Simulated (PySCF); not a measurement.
**Computed properties of C6H6O, SMILES C1C(=C(C#C)O1)C**

C6H6O, SMILES C1(OCC=1C)C#C. Geometry optimised at r2SCAN-D4/def2-SVP. This is a generated structure with no PubChem entry under its InChIKey; it may be hypothetical. One conformer was computed; it need not be the lowest. All values are computed for the isolated molecule unless a solvent is named; none is compared with measurement here.

**Structure.** The optimised structure has Cs symmetry. All 33 harmonic modes at r2SCAN-D4/def2-SVP (PySCF) are real, so it is a minimum. With heavy atoms numbered as in [CH:1]#[C:2][C:3]1=[C:4]([CH3:5])[CH2:6][O:7]1, the shortest bond between them is C1–C2 at 1.219 Å and the longest C4–C6 at 1.507 Å.

**Vibrations.** The strongest infrared lines (harmonic, unscaled, degenerate partners summed) lie at 3476 cm⁻¹ (106 km/mol, H 86 %, C 14 %), 1086 cm⁻¹ (89 km/mol, C 47 %, H 32 %, O 21 %), 1264 cm⁻¹ (40 km/mol, C 46 %, H 39 %, O 15 %). The softest mode is at 129 cm⁻¹ and the zero-point energy is 62.3 kcal/mol.

**Electronic structure.** B3LYP/def2-TZVP (PySCF) places the frontier levels at -6.04 and -1.03 eV, a gap of 5.01 eV, and gives a dipole moment of 2.03 D and a mean polarisability of 76.7 bohr³. PBE/def2-TZVP (PySCF) at the same geometry gives -5.13 and -1.67 eV, so its gap is 1.55 eV narrower. An orbital gap is neither the optical nor the fundamental gap.

**Excitations.** TDDFT-PBE0/def2-SVPD (PySCF) has S1 at 4.87 eV (255 nm, f = 0.000, dark); the most intense of the 10 singlets computed lies at 4.94 eV (f = 0.28). T1 (TDA) is at 2.91 eV. TDDFT-PBE/def2-SVPD (PySCF) puts S1 at 4.32 eV. No vertical singlet excitation falls in the visible range (under 3.1 eV).

**NMR.** GIAO shifts at B3LYP/pcSseg-1 (PySCF) (non-relativistic, atoms alike by connectivity averaged): ¹³C from 14.8 to 154.2 ppm against TMS; ¹H from 2.3 to 5.1 ppm against TMS.
